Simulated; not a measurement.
Consider the formal exchange of groups at a Ge–C bond: `[F][GeH2][CH2][GeH3]` + `C=COC(C)C` → `CC(C)[O][GeH2][F]` + `C=C[CH2][GeH3]`.

Isolated molecules relaxed with PBE0-D4/def2-TZVP; ΔE leaves out vibrations. CBS: MP2 limit from def2 TZ/QZ plus the TZ coupled-cluster correction, frozen cores. Functionals use def2-TZVPP. For Ge outer-core shells are correlated without core-valence functions, which leaves a few kJ/mol of doubt a bond. Scalar relativity is left out up to krypton. One conformer a species, not always the lowest.

| species | ωB97X-V energy (Eh) |
| --- | --- |
| `[F][GeH2][CH2][GeH3]` | -4295.83625 |
| `C=COC(C)C` | -271.77348 |
| `CC(C)[O][GeH2][F]` | -2371.70913 |
| `C=C[CH2][GeH3]` | -2195.92194 |

Question: Work out ΔE.

Answer: ΔE = (-2371.70913) + (-2195.92194) − (-4295.83625) − (-271.77348) = -0.02134 Eh = -56.0 kJ/mol. CCSD(T)/CBS gives -59.2 kJ/mol.

Largest T1 diagnostic among the species: 0.012.

In def2-TZVPP, CCSD(T) changes the Hartree–Fock value by +9.5 kJ/mol (the triples alone add +1.6 kJ/mol) and MP2 changes it by +7.1 kJ/mol.

Wall-clock times of runs on species here: PBE0-D4/def2-TZVP vibrational analysis (3 runs), 1.8 to 2.5 min each. They ran on 2 to 4 threads of AMD EPYC 7R13 or Intel Xeon Platinum 8488C (where recorded), plus one NVIDIA H100 GPU for 2 of the runs. Some shared hosts and GPUs; development build.
